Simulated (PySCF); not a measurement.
C6H13OPSi.
Atom-mapped SMILES: `[CH2:1]=[C:2]([CH2:3][CH3:4])[Si@:5]1([PH2:6])[CH2:7][CH2:8][O:9]1`

Structure used (GFN2-xTB), in Å, numbered top down from 1:
```
atom  x, y, z in Å
C1     0.417   -0.325   -2.300
C2     0.590   -0.293   -0.985
C3     1.897   -0.670   -0.348
C4     2.550    0.523    0.344
Si5   -0.794    0.305    0.163
P6    -0.490    2.382    0.992
C7    -1.523   -0.996    1.365
C8    -2.745   -0.903    0.456
O9    -2.323    0.095   -0.473
H10    1.198   -0.642   -2.974
H11   -0.521   -0.048   -2.751
H12    2.575   -1.064   -1.109
H13    1.722   -1.455    0.391
H14    3.504    0.234    0.777
H15    1.910    0.906    1.139
H16    2.723    1.325   -0.371
H17    0.320    2.782   -0.053
H18   -1.626    2.900    0.395
H19   -1.717   -0.676    2.383
H20   -1.068   -1.980    1.381
H21   -2.959   -1.824   -0.087
H22   -3.650   -0.558    0.957
```

NICS = −σ at a ghost point: NICS(0) at the centroid of the ring atoms, NICS(1) 1 Å to either side along the normal of their mean plane, zz for the tensor component along that normal. Level: GIAO PBE0/pcSseg-1 (PySCF, non-relativistic, gas phase) on the GFN2-xTB geometry, one conformer.

Ring bond lengths (Å), with Mayer bond orders in brackets: Si5–C7 1.915 (0.90), C7–C8 1.525 (1.01), C8–O9 1.427 (0.88), O9–Si5 1.670 (1.02).

Question: Give the NICS values of each ring in ppm.

Answer: 
| ring | type | NICS(0) | NICS(1), two faces | NICS(1)zz, two faces | rms pucker (Å) | centre to ring atoms, mean (Å) |
| --- | --- | --- | --- | --- | --- | --- |
| Si5–C7–C8–O9 | 4-membered ring with O and Si; formal bonds all single | -1.7 | -0.2 / 0.0 | 3.2 / 3.0 | 0.01 | 1.15 |

Question: What can be read from them?

Answer: 
- Si5–C7–C8–O9: mean NICS(1)zz 3.1 ppm, deshielded. Si5, C7, C8 have four or more neighbours; no verdict on aromaticity is drawn.

Question: Give the inner angles of the rings and the Hirshfeld charges of the ring atoms.

Answer: 
- Si5–C7–C8–O9: Si5 78.7° (+0.393 e), C7 83.7° (-0.177 e), C8 101.2° (0.000 e), O9 96.3° (-0.262 e); sum 359.9° against 360° for a flat convex ring.

The PBE0/pcSseg-1 NMR shielding run behind this (22 atoms in its input) took 71 s of wall time on one thread of Intel Xeon Platinum 8259CL, with a peak memory of 1.1 GiB. The machine was shared with other jobs, which can slow a run.
